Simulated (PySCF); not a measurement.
**A survey of 29Si NMR shifts**

Calculated, not measured (PySCF 2.14): GFN2-xTB geometry, shielding tensors at PBE0/pcSseg-1 (GIAO). One computed conformer, isolated molecule, averaged over atoms made equivalent by symmetry, fast rotation or ring inversion, non-relativistic.

Shieldings were converted by a linear fit to measured shifts: 29Si (scatter 8.9 ppm rms, 25.8 ppm with the 6 outliers that the fit left out vs TMS, solution or neat liquid). Occasional misses reach two or three times the rms, and more in compound classes unlike the fitted ones.

Problem. Give the 29Si shifts of `O=CO/C=C1/C[SiH2]CS1`, `[SiH3]O[SiH2][C@H]1C[C@@H](Cl)C1`, `C[SiH2]NC(=O)C/C=C\[SiH3]`, `FC(=C=S)[SiH2]C(F)F`, `O[SiH](O)O[SiH2]n1cccc1`, `[SiH3]C[C@H]1C=CO[SiH2]NC1`.

Solution. 
| compound | environment | δ (ppm) |
| --- | --- | --- |
| O=CO/C=C1/C[SiH2]CS1 | silicon bonded to 2 C, 2 H, in a 5-membered ring | -28.6 |
| [SiH3:1][O:2][SiH2:3][C@H:4]1[CH2:5][C@@H:6]([Cl:7])[CH2:8]1 | Si3: silicon bonded to C, O, 2 H | -31.2 |
| [SiH3:1][O:2][SiH2:3][C@H:4]1[CH2:5][C@@H:6]([Cl:7])[CH2:8]1 | Si1: silicon bonded to O, 3 H | -41.1 |
| [CH3:1][SiH2:2][NH:3][C:4](=[O:5])[CH2:6]/[CH:7]=[CH:8]\[SiH3:9] | Si2: silicon bonded to C, N, 2 H | -40.5 |
| [CH3:1][SiH2:2][NH:3][C:4](=[O:5])[CH2:6]/[CH:7]=[CH:8]\[SiH3:9] | Si9: silicon bonded to C, 3 H | -81.0 |
| FC(=C=S)[SiH2]C(F)F | silicon bonded to 2 C, 2 H | -46.3 |
| [OH:1][SiH:2]([OH:3])[O:4][SiH2:5][n:6]1[cH:7][cH:8][cH:9][cH:10]1 | Si5: silicon bonded to N, O, 2 H | -40.0 |
| [OH:1][SiH:2]([OH:3])[O:4][SiH2:5][n:6]1[cH:7][cH:8][cH:9][cH:10]1 | Si2: silicon bonded to 3 O, H | -58.7 |
| [SiH3:1][CH2:2][C@H:3]1[CH:4]=[CH:5][O:6][SiH2:7][NH:8][CH2:9]1 | Si7: silicon bonded to N, O, 2 H, in a 7-membered ring | -37.1 |
| [SiH3:1][CH2:2][C@H:3]1[CH:4]=[CH:5][O:6][SiH2:7][NH:8][CH2:9]1 | Si1: silicon bonded to C, 3 H | -66.9 |

Problem. Order these by 29Si shift, lowest first.
A. C#CC(=O)O[Si@H](C)SC
B. O=CO/C=C1/C[SiH2]CS1
C. C#C[Si@H](S)C(F)(F)F
D. O=CO/C=C1/CC[SiH2]S1

Solution. C (-41.5 ppm, silicon bonded to 2 C, S, H), B (-28.7 ppm, silicon bonded to 2 C, 2 H, in a 5-membered ring), D (-15.9 ppm, silicon bonded to C, S, 2 H, in a 5-membered ring), A (3.3 ppm, silicon bonded to C, O, S, H).

Timing: 10 timed runs behind this (PBE0/pcSseg-1 NMR shielding; inputs of 11 to 22 atoms) took 43 s to 2 min of wall time each (median 71 s), on one thread of various Arm Neoverse and Intel Xeon processors. The hosts were shared with other jobs.
